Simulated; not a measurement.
Task: All-electron atom: Pa in [Rn] 5f2 6d1 7s2. Method: scalar-relativistic Kohn-Sham, exchange-only LDA, spin-polarised, spherical densities, point nucleus; open shells are filled with parallel spins first (spin-orbit coupling, left out, can overturn this in heavy ions); computed with a radial shooting solver on a logarithmic mesh with Libxc functionals. Some entries of the table are withheld. Estimate them.

| orbital | occ. | eigenvalue (hartree) | r(max) (bohr) |
|---|---|---|---|
| 1s down | 1 | -4151.473 | 0.008280 |
| 1s up | 1 | -4151.473 | 0.008280 |
| 2s up | 1 | -772.9405 | 0.04911 |
| 2s down | 1 | -772.9400 | 0.04911 |
| 2p up | 3 | -644.3705 | 0.04185 |
| 2p down | 3 | -644.3701 | 0.04185 |
| 3s up | 1 | -194.3287 | 0.1390 |
| 3s down | 1 | -194.3232 | 0.1389 |
| 3p up | 3 | -158.5610 | 0.1415 |
| 3p down | 3 | -158.5553 | 0.1415 |
| 3d up | 5 | -127.0580 | 0.1155 |
| 3d down | 5 | -127.0533 | 0.1155 |
| 4s up | 1 | -49.06285 | 0.3096 |
| 4s down | 1 | -49.05839 | 0.3096 |
| 4p up | 3 | -37.37859 | 0.3306 |
| 4p down | 3 | -37.37445 | 0.3306 |
| 4d up | 5 | -25.46809 | 0.3338 |
| 4d down | 5 | -25.46354 | 0.3338 |
| 4f up | 7 | -12.76929 | 0.2905 |
| 4f down | 7 | -12.76297 | 0.2905 |
| 5s up | 1 | -10.78504 | 0.6457 |
| 5s down | 1 | -10.76277 | 0.6454 |
| 5p up | 3 | -7.19330 | 0.7180 |
| 5p down | 3 | -7.16407 | 0.7175 |
| 5d up | 5 | -3.38729 | 0.8163 |
| 5d down | 5 | -3.34943 | 0.8152 |
| 6s up | 1 | -1.66427 | 1.381 |
| 6s down | 1 | -1.61226 | 1.380 |
| 6p up | 3 | -0.80710 | 1.653 |
| 6p down | 3 | -0.75589 | 1.653 |
| 7s up | 1 | -0.14054 | 3.517 |
| 7s down | 1 | -0.11107 | 3.632 |
| 6d up | 1 | (1) | 2.490 |
| 5f up | 2 | -0.06790 | 1.118 |
| 6d down | 0 | (2) | 2.539 |
| 7p up | 0 | (3) | 5.097 |
| 5f down | 0 | -0.01915 | 1.114 |
| 7p down | 0 | (4) | 5.618 |

Result: 
(1) 6d up eigenvalue (hartree): -0.07375
(2) 6d down eigenvalue (hartree): -0.03615
(3) 7p up eigenvalue (hartree): -0.02903
(4) 7p down eigenvalue (hartree): -0.01760

Run time: the calculation behind this took 0.52 s of wall time on one thread (processor not recorded).
